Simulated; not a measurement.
## Nudged elastic band run: GeH7OP

Input:

```yaml
crystal:
  periodic: [false, false, false]
  atoms:
    - { symbol: Ge, position_ang: [0.172811, -2.167366, -0.030356] }
    - { symbol: O, position_ang: [0.975336, -0.5833, 0.369083] }
    - { symbol: H, position_ang: [0.228596, -2.220596, -1.576609] }
    - { symbol: H, position_ang: [0.969325, -3.350969, 0.603413] }
    - { symbol: H, position_ang: [-1.299796, -2.188879, 0.486262] }
    - { symbol: H, position_ang: [0.230197, 1.814694, -0.007059] }
    - { symbol: P, position_ang: [-0.165673, 3.193919, -0.146809] }
    - { symbol: H, position_ang: [1.021709, -0.437638, 1.334199] }
    - { symbol: H, position_ang: [-0.673543, 2.983284, -1.479677] }
    - { symbol: H, position_ang: [-1.458962, 2.95685, 0.447655] }
basis:
  gaussian: { orbitals: def2-SVP }
hamiltonian:
  xc: blyp
neb:
  order_check: false
  images: 9
  f_tol: 0.05
  max_iterations: 60
  final_atoms:
    - { symbol: Ge, position_ang: [-0.70925416, -0.95489938, -0.29742379] }
    - { symbol: O, position_ang: [2.43059304, 0.024554, 0.45711456] }
    - { symbol: H, position_ang: [0.25855575, -1.41168594, -1.4148905] }
    - { symbol: H, position_ang: [-0.28627826, -1.54919785, 1.07233518] }
    - { symbol: H, position_ang: [-2.14874304, -1.45640061, -0.62648739] }
    - { symbol: H, position_ang: [1.96586508, 0.87322819, 0.29538497] }
    - { symbol: P, position_ang: [-0.63241379, 1.41782586, -0.13152387] }
    - { symbol: H, position_ang: [2.26699517, -0.12002386, 1.41087506] }
    - { symbol: H, position_ang: [-1.29252499, 1.64556648, -1.39095123] }
    - { symbol: H, position_ang: [-1.85279479, 1.53103211, 0.625669] }
  initial_path:
    images:
      - { positions_ang: [[0.172811, -2.167366, -0.030356], [0.975336, -0.5833, 0.369083], [0.228596, -2.220596, -1.576609], [0.969325, -3.350969, 0.603413], [-1.299796, -2.188879, 0.486262], [0.230197, 1.814694, -0.007059], [-0.165673, 3.193919, -0.146809], [1.021709, -0.437638, 1.334199], [-0.673543, 2.983284, -1.479677], [-1.458962, 2.95685, 0.447655]] }
      - { positions_ang: [[0.06394295, -1.93995064, -0.04202424], [1.10289299, -0.50038449, 0.33443079], [0.24119311, -2.08340004, -1.52758061], [0.76191411, -3.0437566, 0.71426383], [-1.41418592, -2.02997047, 0.32153525], [0.4113726, 1.64894409, 0.07223613], [-0.24511327, 2.87516049, -0.08848057], [1.29624759, -0.40526556, 1.21550298], [-0.66846817, 2.7498079, -1.42746089], [-1.54979599, 2.72881432, 0.42767931]] }
      - { positions_ang: [[-0.04492511, -1.71253528, -0.05369247], [1.23044998, -0.41746897, 0.29977859], [0.25379022, -1.94620408, -1.47855222], [0.55450322, -2.7365442, 0.82511467], [-1.52857584, -1.87106194, 0.1568085], [0.5925482, 1.48319418, 0.15153125], [-0.32455353, 2.55640198, -0.03015215], [1.57078617, -0.37289312, 1.09680697], [-0.66339334, 2.5163318, -1.37524477], [-1.64062998, 2.50077863, 0.40770363]] }
      - { positions_ang: [[-0.15379316, -1.48511992, -0.06536071], [1.35800697, -0.33455346, 0.26512638], [0.26638733, -1.80900812, -1.42952382], [0.34709233, -2.4293318, 0.9359655], [-1.64296576, -1.71215341, -0.00791825], [0.77372381, 1.31744428, 0.23082638], [-0.4039938, 2.23764348, 0.02817628], [1.84532476, -0.34052068, 0.97811095], [-0.65831852, 2.28285569, -1.32302866], [-1.73146397, 2.27274295, 0.38772794]] }
      - { positions_ang: [[-0.26266121, -1.25770455, -0.07702894], [1.48556396, -0.25163795, 0.23047418], [0.27898444, -1.67181216, -1.38049543], [0.13968144, -2.12211941, 1.04681634], [-1.75735568, -1.55324488, -0.17264499], [0.95489941, 1.15169437, 0.31012151], [-0.48343406, 1.91888497, 0.08650471], [2.11986335, -0.30814824, 0.85941494], [-0.65324369, 2.04937959, -1.27081255], [-1.82229796, 2.04470726, 0.36775225]] }
      - { positions_ang: [[-0.37152927, -1.03028919, -0.08869718], [1.61312095, -0.16872243, 0.19582197], [0.29158155, -1.53461621, -1.33146704], [-0.06772945, -1.81490701, 1.15766717], [-1.8717456, -1.39433635, -0.33737174], [1.13607501, 0.98594446, 0.38941663], [-0.56287433, 1.60012646, 0.14483313], [2.39440194, -0.2757758, 0.74071892], [-0.64816886, 1.81590349, -1.21859643], [-1.91313195, 1.81667158, 0.34777657]] }
      - { positions_ang: [[-0.43907425, -1.01521123, -0.1304425], [1.77661537, -0.13006715, 0.24808049], [0.28497639, -1.51003015, -1.34815173], [-0.11143921, -1.76176517, 1.14060077], [-1.92714509, -1.4067492, -0.39519487], [1.30203303, 0.96340121, 0.3706103], [-0.57678222, 1.56366634, 0.08956173], [2.36892058, -0.24462542, 0.87475015], [-0.77704009, 1.78183609, -1.25306739], [-1.90106452, 1.75954368, 0.40335505]] }
      - { positions_ang: [[-0.50661923, -1.00013327, -0.17218782], [1.94010979, -0.09141186, 0.30033901], [0.27837123, -1.4854441, -1.36483642], [-0.15514897, -1.70862334, 1.12353438], [-1.98254457, -1.41916205, -0.453018], [1.46799104, 0.94085795, 0.35180397], [-0.59069011, 1.52720622, 0.03429033], [2.34343923, -0.21347503, 1.00878138], [-0.90591131, 1.74776869, -1.28753835], [-1.88899709, 1.70241579, 0.45893354]] }
      - { positions_ang: [[-0.57416421, -0.98505531, -0.21393315], [2.1036042, -0.05275657, 0.35259752], [0.27176607, -1.46085804, -1.38152111], [-0.19885873, -1.65548151, 1.10646798], [-2.03794406, -1.4315749, -0.51084113], [1.63394905, 0.9183147, 0.33299763], [-0.60459801, 1.4907461, -0.02098107], [2.31795787, -0.18232464, 1.1428126], [-1.03478254, 1.71370128, -1.32200931], [-1.87692966, 1.6452879, 0.51451203]] }
      - { positions_ang: [[-0.64170918, -0.96997734, -0.25567847], [2.26709862, -0.01410129, 0.40485604], [0.26516091, -1.43627199, -1.3982058], [-0.2425685, -1.60233968, 1.08940158], [-2.09334355, -1.44398776, -0.56866426], [1.79990707, 0.89577145, 0.3141913], [-0.6185059, 1.45428598, -0.07625247], [2.29247652, -0.15117425, 1.27684383], [-1.16365376, 1.67963388, -1.35648027], [-1.86486223, 1.58816, 0.57009052]] }
      - { positions_ang: [[-0.70925416, -0.95489938, -0.29742379], [2.43059304, 0.024554, 0.45711456], [0.25855575, -1.41168594, -1.4148905], [-0.28627826, -1.54919785, 1.07233518], [-2.14874304, -1.45640061, -0.62648739], [1.96586508, 0.87322819, 0.29538497], [-0.63241379, 1.41782586, -0.13152387], [2.26699517, -0.12002386, 1.41087506], [-1.29252499, 1.64556648, -1.39095123], [-1.85279479, 1.53103211, 0.625669]] }
```

Launched with:

```bash
$ dft run input.yaml --threads 2 --pin off --max-ram 3072MiB --backend cpu --events-out ev --progress --plain --runs-dir out
```

Output, in part (warnings, iteration lines, the closing report on the highest movable image, with atoms numbered from 0):

```
NEB end point (image 0): max|allowed force component| = 2.384e-2 eV/Å (the criterion of neb.relax_end_points is 1.000e-2)
NEB end point (image 10): max|allowed force component| = 2.486e-2 eV/Å (the criterion of neb.relax_end_points is 1.000e-2)
NEB iter   1: max|band force component| = 1.209e1 eV/Å  barrier→ = 3.4324 eV  barrier← = 3.3556 eV  Δτ_max = 0.2000 Å  (300 SCF iters)
NEB iter   2: max|band force component| = 1.979e0 eV/Å  barrier→ = 2.3515 eV  barrier← = 2.2748 eV  Δτ_max = 0.2000 Å  (281 SCF iters)
NEB iter   3: max|band force component| = 1.334e0 eV/Å  barrier→ = 1.8602 eV  barrier← = 1.7835 eV  Δτ_max = 0.2000 Å  (263 SCF iters)
NEB iter   4: max|band force component| = 2.490e0 eV/Å  barrier→ = 2.0750 eV  barrier← = 1.9983 eV  Δτ_max = 0.1021 Å  (261 SCF iters)
NEB iter   5: max|band force component| = 2.395e0 eV/Å  barrier→ = 1.9855 eV  barrier← = 1.9088 eV  Δτ_max = 0.1014 Å  (246 SCF iters)
NEB iter   6: max|band force component| = 1.596e0 eV/Å  barrier→ = 1.8620 eV  barrier← = 1.7853 eV  Δτ_max = 0.2000 Å  (253 SCF iters)
NEB iter   7: max|band force component| = 1.989e0 eV/Å  barrier→ = 1.7799 eV  barrier← = 1.7032 eV  Δτ_max = 0.0999 Å  (256 SCF iters)
NEB iter   8: max|band force component| = 2.037e0 eV/Å  barrier→ = 1.7708 eV  barrier← = 1.6941 eV  Δτ_max = 0.0500 Å  (242 SCF iters)
NEB iter   9: max|band force component| = 1.604e0 eV/Å  barrier→ = 1.7486 eV  barrier← = 1.6718 eV  Δτ_max = 0.1005 Å  (234 SCF iters)
NEB iter  10: max|band force component| = 8.981e-1 eV/Å  barrier→ = 1.7137 eV  barrier← = 1.6370 eV  Δτ_max = 0.1988 Å  (246 SCF iters)
NEB iter  11: max|band force component| = 1.086e0 eV/Å  barrier→ = 1.5808 eV  barrier← = 1.5040 eV  Δτ_max = 0.1001 Å  (245 SCF iters)
NEB iter  12: max|band force component| = 6.649e-1 eV/Å  barrier→ = 1.5448 eV  barrier← = 1.4681 eV  Δτ_max = 0.1011 Å  (241 SCF iters)
NEB iter  13: max|band force component| = 9.411e-1 eV/Å  barrier→ = 1.5925 eV  barrier← = 1.5158 eV  CI = image 6  Δτ_max = 0.1002 Å  (236 SCF iters)
NEB iter  14: max|band force component| = 1.110e0 eV/Å  barrier→ = 1.5128 eV  barrier← = 1.4361 eV  CI = image 6  Δτ_max = 0.0500 Å  (230 SCF iters)
NEB iter  15: max|band force component| = 1.027e0 eV/Å  barrier→ = 1.5700 eV  barrier← = 1.4932 eV  CI = image 6  Δτ_max = 0.1000 Å  (222 SCF iters)
NEB iter  16: max|band force component| = 7.892e-1 eV/Å  barrier→ = 1.6664 eV  barrier← = 1.5896 eV  CI = image 6  Δτ_max = 0.1909 Å  (225 SCF iters)
NEB iter  17: max|band force component| = 2.080e0 eV/Å  barrier→ = 1.7468 eV  barrier← = 1.6701 eV  CI = image 6  Δτ_max = 0.1011 Å  (239 SCF iters)
NEB iter  18: max|band force component| = 4.923e-1 eV/Å  barrier→ = 1.7053 eV  barrier← = 1.6286 eV  CI = image 6  Δτ_max = 0.1466 Å  (233 SCF iters)
NEB iter  19: max|band force component| = 4.563e-1 eV/Å  barrier→ = 1.7273 eV  barrier← = 1.6506 eV  CI = image 6  Δτ_max = 0.0729 Å  (235 SCF iters)
NEB iter  20: max|band force component| = 1.975e-1 eV/Å  barrier→ = 1.6869 eV  barrier← = 1.6102 eV  CI = image 6  Δτ_max = 0.0487 Å  (230 SCF iters)
NEB iter  21: max|band force component| = 1.017e-1 eV/Å  barrier→ = 1.6851 eV  barrier← = 1.6083 eV  CI = image 6  Δτ_max = 0.0561 Å  (231 SCF iters)
NEB iter  22: max|band force component| = 7.604e-2 eV/Å  barrier→ = 1.6842 eV  barrier← = 1.6075 eV  CI = image 6  Δτ_max = 0.0460 Å  (235 SCF iters)
NEB iter  23: max|band force component| = 1.679e-1 eV/Å  barrier→ = 1.6839 eV  barrier← = 1.6072 eV  CI = image 6  Δτ_max = 0.0234 Å  (228 SCF iters)
NEB iter  24: max|band force component| = 2.570e-2 eV/Å  barrier→ = 1.6835 eV  barrier← = 1.6067 eV  CI = image 6  Δτ_max = 0.0000 Å  (473 SCF iters)
Total energy: -67955.01858227 eV, -2497.3008713324 hartree
Atom 0 at    -0.171177    -1.129383    -0.122684 Å, force    -0.002424    -0.000686     0.011787 eV/Å
Atom 1 at     1.524978    -0.116748     0.536662 Å, force    -0.010060    -0.003421    -0.025802 eV/Å
Atom 2 at    -0.017925    -1.256039    -1.652736 Å, force    -0.002603    -0.000278     0.001557 eV/Å
Atom 3 at     0.394123    -2.418919     0.560076 Å, force     0.000164     0.008005    -0.003223 eV/Å
Atom 4 at    -1.617586    -0.956667     0.412956 Å, force     0.009773    -0.006173    -0.000095 eV/Å
Atom 5 at     1.029883     0.827516     0.310879 Å, force     0.000818    -0.007765     0.013283 eV/Å
Atom 6 at    -0.360318     2.013927    -0.384185 Å, force     0.002605     0.002406     0.006310 eV/Å
Atom 7 at     1.684479    -0.191439     1.507348 Å, force    -0.004722     0.007917     0.005582 eV/Å
Atom 8 at    -0.931936     1.455914    -1.580317 Å, force     0.004298     0.002996    -0.005251 eV/Å
Atom 9 at    -1.534522     1.771838     0.412104 Å, force     0.002151    -0.003001    -0.004148 eV/Å
Dipole moment:     0.149851    -0.518326     0.374416 e Å
```

It converged. A vibrational analysis at the climbing image gives one clearly imaginary mode, 435i cm⁻¹: a first-order saddle point. The orbitals stay closed-shell, which can raise the energy where a bond breaks towards radicals; this wasn't checked here.

Final band (atoms are numbered from 1 in the order of the input):

```json
{"image": "0", "path coordinate (Å)": "0.00", "energy (kcal/mol)": "0.0", "Ge1–O2 (Å)": "1.82", "H6–P7 (Å)": "1.44", "Ge1–P7 (Å)": "5.37"}
{"image": "1", "path coordinate (Å)": "0.75", "energy (kcal/mol)": "0.1", "Ge1–O2 (Å)": "1.82", "H6–P7 (Å)": "1.44", "Ge1–P7 (Å)": "5.13"}
{"image": "2", "path coordinate (Å)": "1.49", "energy (kcal/mol)": "0.3", "Ge1–O2 (Å)": "1.82", "H6–P7 (Å)": "1.44", "Ge1–P7 (Å)": "4.81"}
{"image": "3", "path coordinate (Å)": "2.24", "energy (kcal/mol)": "0.6", "Ge1–O2 (Å)": "1.82", "H6–P7 (Å)": "1.44", "Ge1–P7 (Å)": "4.48"}
{"image": "4", "path coordinate (Å)": "2.98", "energy (kcal/mol)": "1.8", "Ge1–O2 (Å)": "1.82", "H6–P7 (Å)": "1.44", "Ge1–P7 (Å)": "4.01"}
{"image": "5", "path coordinate (Å)": "3.73", "energy (kcal/mol)": "12.4", "Ge1–O2 (Å)": "1.87", "H6–P7 (Å)": "1.50", "Ge1–P7 (Å)": "3.50"}
{"image": "6", "path coordinate (Å)": "4.47", "energy (kcal/mol)": "38.8", "Ge1–O2 (Å)": "2.08", "H6–P7 (Å)": "1.96", "Ge1–P7 (Å)": "3.16"}
{"image": "7", "path coordinate (Å)": "5.23", "energy (kcal/mol)": "24.9", "Ge1–O2 (Å)": "2.49", "H6–P7 (Å)": "2.10", "Ge1–P7 (Å)": "2.64"}
{"image": "8", "path coordinate (Å)": "6.00", "energy (kcal/mol)": "8.2", "Ge1–O2 (Å)": "3.05", "H6–P7 (Å)": "2.30", "Ge1–P7 (Å)": "2.42"}
{"image": "9", "path coordinate (Å)": "6.76", "energy (kcal/mol)": "2.7", "Ge1–O2 (Å)": "3.37", "H6–P7 (Å)": "2.57", "Ge1–P7 (Å)": "2.38"}
{"image": "10", "path coordinate (Å)": "7.52", "energy (kcal/mol)": "1.8", "Ge1–O2 (Å)": "3.37", "H6–P7 (Å)": "2.69", "Ge1–P7 (Å)": "2.38"}
```

Run time: 4.6 min on 2 threads of Arm Neoverse V2, with other jobs on the host, peak memory 0.15 GiB.
